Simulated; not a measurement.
Spin states of [Al(Me)(OSiH3)]+ ([CH3][Al+][O][SiH3]). Each multiplicity (1, 3) was relaxed separately from this start (or a copy with other small noise):

```xyz
10

Al    -0.2995     0.1692     0.6340
C     -1.5421     1.1739     1.8379
H     -2.3239     0.4779     2.1516
H     -1.8957     1.9977     1.2015
H     -0.9843     1.5961     2.6796
O      0.5631    -0.6017    -0.4077
Si     1.5178    -1.1514    -1.8605
H      0.4908    -1.1833    -2.8759
H      2.0023    -2.4353    -1.3913
H      2.4716    -0.0431    -1.9692
```

Charge 1. Energies are electronic, without zero-point terms. Only these multiplicities were tried. The multiplicity alone is fixed; the spatial state is the one that the search reached.

### Question
Give the order of the spin states from PBE/def2-TZVP (unrestricted).

### Answer
Singlet < triplet. The singlet lies lowest; the triplet follows 68.5 kcal/mol above it.

```json
[
 {"state": "singlet", "ΔE (kcal/mol)": "0.0", "<S²>": "0.00", "point group": "C3", "bonding": "same bonds, linear", "Hessian": "very flat minimum (lowest mode 6i cm⁻¹; its symmetry is not resolved)"},
 {"state": "triplet", "ΔE (kcal/mol)": "68.5", "<S²>": "2.00", "point group": "Cs", "bonding": "same bonds, bent, 101°", "Hessian": "minimum"}
]
```

- singlet: distances Al1–C2 1.918 Å, Al1–O6 1.630 Å; angles at Al1 180°.
- triplet: distances Al1–C2 2.102 Å, Al1–O6 1.726 Å; angles at Al1 101°.
